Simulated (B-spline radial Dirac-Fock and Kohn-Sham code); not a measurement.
Ionisation of each subshell: Am²⁺

System: the Am²⁺ ion in the configuration [Rn] 5f7; nuclear rms radius 5.9048 fm (A = 243).

Input of the calculation (task.json; shells as n, l, electrons):

```json
{"items": [{
  "Z": 95,
  "q": 2,
  "cfg": [[1, 0, 2], [2, 0, 2], [2, 1, 6], [3, 0, 2], [3, 1, 6], [3, 2, 10], [4, 0, 2], [4, 1, 6], [4, 2, 10], [4, 3, 14], [5, 0, 2], [5, 1, 6], [5, 2, 10], [5, 3, 7], [6, 0, 2], [6, 1, 6]],
  "A": 243,
  "rrms": 5.9048,
  "do": ["binding"]
}]}
```

Launch: `python xray_run.py task.json out`

Model: Dirac-Fock energy differences between relaxed states, corrected for Breit and QED terms. Program: an atomic code on a B-spline grid. Correlation energy is missing from these numbers. Energies are counted from the vacuum level.

All terms are in eV, carry their sign (relaxation lowers the binding energy) and add up to the binding energy; ⟨r⟩ is the mean radius of the orbital in the initial state.

```
subshell  −ε (Koopmans)  relaxation    Gaunt  retardation  self-energy  vacuum polarisation  binding energy  ⟨r⟩ (bohr)
      1s       125921.1     -108.99  -594.81        57.75      -389.38               101.90        124987.6       0.013
      2s        24013.1      -65.95   -73.53         5.78       -65.08                16.51         23830.8       0.054
   2p1/2        23157.0      -71.99  -123.70        11.50        -6.75                 2.18         22968.2       0.043
   2p3/2        18657.7      -65.29   -77.04        18.68        -6.04                -0.48         18527.5       0.054
      3s         6221.1      -38.34   -14.76         1.18       -15.30                 3.89          6157.7       0.140
   3p1/2         5831.3      -40.02   -24.75         1.86        -2.00                 0.57          5767.0       0.131
   3p3/2         4775.7      -36.30   -14.91         3.82        -1.63                -0.15          4726.5       0.150
   3d3/2         4166.1      -40.14   -11.04         1.09         0.93                -0.17          4116.8       0.130
   3d5/2         3957.4      -38.94    -7.77         1.19         0.41                -0.16          3912.1       0.135
      4s         1670.6      -18.88    -3.45         0.28        -4.13                 1.06          1645.5       0.304
   4p1/2         1491.9      -19.08    -5.88         0.42        -0.46                 0.15          1467.0       0.302
   4p3/2         1208.8      -17.11    -3.18         0.93        -0.37                -0.05          1189.0       0.337
   4d3/2          924.6      -17.46    -1.86         0.15         0.28                -0.05           905.7       0.333
   4d5/2          872.8      -16.89    -1.07         0.18         0.15                -0.05           855.1       0.344
   4f5/2          498.1      -17.86     0.03        -0.10         0.25                -0.04           480.4       0.331
   4f7/2          484.4      -17.54     0.39        -0.09         0.20                -0.04           467.3       0.336
      5s          400.3       -8.36    -0.78         0.06        -1.04                 0.27           390.4       0.631
   5p1/2          326.9       -8.01    -1.29         0.08        -0.09                 0.03           317.6       0.654
   5p3/2          257.8       -6.88    -0.62         0.20        -0.07                -0.02           250.5       0.730
   5d3/2          147.3       -5.94    -0.23         0.01         0.07                -0.01           141.2       0.813
   5d5/2          136.7       -5.59    -0.07         0.02         0.05                -0.01           131.1       0.841
      5f          21.75       -2.65     0.11        -0.02         0.03                -0.01           19.20       1.321
      6s          74.47       -1.76    -0.15         0.01        -0.21                 0.05           72.41       1.414
   6p1/2          50.98       -1.46    -0.21         0.01        -0.02                 0.01           49.31       1.563
   6p3/2          39.18       -0.96    -0.09         0.03        -0.01                 0.00           38.16       1.805
```

For the deepest level, K (1s), the Breit terms make up -0.430 % of the binding energy, QED -0.230 % and orbital relaxation -0.087 %.

Spin-orbit splittings: 2p 4440.7 eV, 3p 1040.5 eV, 3d 204.7 eV, 4p 278.0 eV, 4d 50.59 eV, 4f 13.09 eV, 5p 67.19 eV, 5d 10.11 eV.

Going to the tabulated ground configuration of the next ion removes an electron from O6,7 (5f), computed at 19.20 eV. NIST lists 21.7 ± 0.4 eV as the ionisation energy of this species (semi-empirical), +2.50 eV from the computed value. Where a p, d or f shell is open in either ion the computed value averages over both j values and all terms, while the table refers to the lowest levels; that difference holds spin-orbit splitting (largest in heavy or highly charged ions), term energies where several electrons share open shells, and correlation, and it can reach 10 % or more.
